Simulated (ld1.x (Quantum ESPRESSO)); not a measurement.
Scattering properties, RRKJ potential for polonium

| Property | Result |
| --- | --- |
| Element | polonium (Po) |
| Generator | ld1.x (Quantum ESPRESSO) 7.5 |
| Type | norm-conserving RRKJ (Kleinman–Bylander form) |
| Functional | PBE |
| Relativity | scalar-relativistic |
| Frozen core | [Xe] 4f14 |
| Valence charge | 16 |
| Reference configuration | 5d10 6s1.5 6p4.5 |
| Partial waves | 6p (bound): rc 1.70 bohr; 5d (bound): rc 1.25 bohr; 6s (bound): rc 1.85 bohr |
| Local potential | the s channel |
| Core correction | none |

The phase is arctan(r·u′/u) with u = r·R(r), unwrapped; energies in Ry, scanned from -5 to 5 Ry. A pole is an energy at which the radial function vanishes at the test radius. The pseudo phase is shifted by a multiple of π to meet the all-electron one at the reference energy, and phase errors are pseudo minus all-electron; the curves can meet again beyond the range given. Levels narrower than the energy grid can be missing from the lists of poles.

Task: For each channel, where are the poles, and over which energies does the pseudopotential scatter like the atom?

Result:

```
channel  radius (bohr)  reference energy (Ry)  poles, all-electron  poles, pseudo  unbroken range about the reference energy with phases within 0.05 rad  phase error 1 Ry above the reference energy (rad)
      s           1.99                  -1.28                 2.63           2.33                                                              below 4.5                                             -0.004
      p           1.99                  -0.44                 none           4.46                                                              below 3.7                                             -0.030
      d           1.99                  -2.50                -1.97          -1.95                                                              below 0.9                                             +0.008
```

Note: ghost state, extra bound levels that the all-electron valence spectrum of the same l lacks: p at -643.1 eV. A true bound ghost makes a file unfit for plane-wave use.

Phases in the p channel:

| E (Ry) | all-electron | pseudo |
| --- | --- | --- |
| -5.00 | 1.328 | 1.310 |
| -4.48 | 1.308 | 1.291 |
| -3.96 | 1.284 | 1.269 |
| -3.44 | 1.254 | 1.241 |
| -2.92 | 1.217 | 1.206 |
| -2.40 | 1.168 | 1.158 |
| -1.88 | 1.098 | 1.091 |
| -1.36 | 0.994 | 0.989 |
| -0.84 | 0.822 | 0.820 |
| -0.32 | 0.514 | 0.514 |
| 0.20 | -0.012 | -0.025 |
| 0.72 | -0.594 | -0.630 |
| 1.24 | -0.969 | -1.012 |
| 1.76 | -1.175 | -1.220 |
| 2.28 | -1.298 | -1.342 |
| 2.80 | -1.378 | -1.423 |
| 3.32 | -1.434 | -1.482 |
| 3.84 | -1.476 | -1.527 |
| 4.36 | -1.510 | -1.564 |
| 4.88 | -1.537 | -1.597 |

The phases are scanned on a grid, which can step over a narrow ghost, so a range of agreement may be shorter than given.

Timing: the calculation behind this needed 1.9 s (wall time) on one thread (processor not recorded).
